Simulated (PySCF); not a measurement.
## Electric field gradients of `[O+]#[C-]->[Ru+2]1234(<-[C-]#[O+])(<-[C-]#[O+])<-[cH]5[cH]->1[cH]->2[cH-]->3[cH]->45`, [C₈H₅O₃Ru]+

Geometry:
```
atom   x (Å)   y (Å)   z (Å)
 Ru1  -0.015   0.025  -0.628
  C2  -1.184  -0.161   1.262
  C3  -0.446   1.063   1.313
  C4   0.941   0.757   1.254
  C5   1.071  -0.675   1.199
  C6  -0.233  -1.233   1.215
  H7  -2.267  -0.262   1.322
  H8  -0.875   2.063   1.376
  H9   1.759   1.476   1.295
 H10   2.006  -1.235   1.180
 H11  -0.472  -2.297   1.194
 C12   1.548   0.110  -1.732
 O13   2.500   0.166  -2.342
 C14  -0.866   1.415  -1.625
 O15  -1.381   2.263  -2.170
 C16  -0.813  -1.324  -1.725
 O17  -1.300  -2.152  -2.326
```

Total charge +1.

Method: field gradients with picture change at PBE0/pcSseg-1 (x2c-TZVPall-2c with s functions decontracted on Ru), spin–orbit X2C-1e with SNSO screening, gas phase, finite nuclei, PBE0-D3(BJ)/def2-SVP geometry; PySCF 2.14 with density-fitted X2C routines.

Quadrupole moments (barn): 17O -0.02558.

(1) Give Vzz, the asymmetry η and eQq/h.

(2) What do the heavy atoms' gradients become without picture change?

Answers

(1) 
```
nucleus        atoms  Vzz (au)     η  eQq/h (MHz)
    17O  O13/O15/O17    -0.344  0.43         2.07
```

(2) 
```tsv
atoms	with picture change	without
Ru1	1.465	1.460
```

Vzz in au. Without picture change the untransformed operator acts on decoupled orbitals, whose amplitude near the nucleus is too large, though p and d parts of opposite sign can make the total fall.

Timing: the PySCF run behind this (17 atoms in its input) needed 14 min on one thread of Arm Neoverse V1, with a peak memory of 2.2 GiB. The host was shared, so the time is rough.
